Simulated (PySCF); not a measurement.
A mixed set of molecules. Method: TDDFT PBE0/def2-SVPD, vertical, gas phase, core orbitals frozen in the response in PySCF. Geometries: GFN2-xTB; one conformer of each isolated species. Triplets are in the Tamm–Dancoff approximation. 'Strongest' means the level of largest summed f among the lowest 6 singlets; it needn't be the same kind of state in each.

Question: Rank by computed lowest triplet energy, lowest first.
A. `O=C[C@@H]1CC=NC1`
B. `FC1([SiH3])CCC1`
C. `C#CCNC`
D. `O=C(C1=NNC=N1)C(F)(F)F`

Answer: D (3.21 eV), A (3.77 eV), C (5.35 eV), B (6.62 eV).

```
                 SMILES  T1 (eV)  gap (eV)  first f ≥ 0.01 (nm)  α (au)  S1 (eV)  f (strongest)  S1 mainly
O=C(c1nc[nH]n1)C(F)(F)F     3.21      5.91                  224    70.9     3.81           0.16  H→L (95%)
       O=C[C@@H]1CC=NC1     3.77      6.59                  213    64.6     4.40           0.04  H→L (54%)
                 C#CCNC     5.35      7.41                  205    55.5     6.06           0.02  H→L (95%)
        FC1([SiH3])CCC1     6.62      8.24                  175    72.9     7.09           0.15  H→L (96%)
```

H and L stand for HOMO and LUMO.

- `O=C(c1nc[nH]n1)C(F)(F)F`: Löwdin shares by element: HOMO oxygen 55%, carbon 26% or more (atoms not listed hold the other 19%); LUMO carbon 36% or more, oxygen 27%, nitrogen 15% or more (atoms not listed hold the other 21%).
- `O=C[C@@H]1CC=NC1`: Löwdin shares by element: HOMO nitrogen 36%, oxygen 26%, carbon 16% or more (atoms not listed hold the other 22%); LUMO carbon 46% or more, oxygen 34%, hydrogen 6% or more.
- `C#CCNC`: Löwdin shares by element: HOMO nitrogen 60%, carbon 16% or more, hydrogen 6% or more (atoms not listed hold the other 18%); LUMO carbon 60% (atoms not listed hold the other 40%).
- `FC1([SiH3])CCC1`: Löwdin shares by element: HOMO carbon 35% or more, fluorine 17%, silicon 17% (atoms not listed hold the other 32%); LUMO silicon 36%, hydrogen 27% or more (atoms not listed hold the other 37%).

Without π bonds the low states may be Rydberg-like; a valence basis with one diffuse set may place them up to an eV too high.

Cost: 4 timed runs behind this (TDDFT PBE0/def2-SVPD; inputs of 12 to 15 atoms) took 15 to 56 s of wall time each, on one thread of various Arm Neoverse and Intel Xeon processors. The hosts were shared with other jobs.
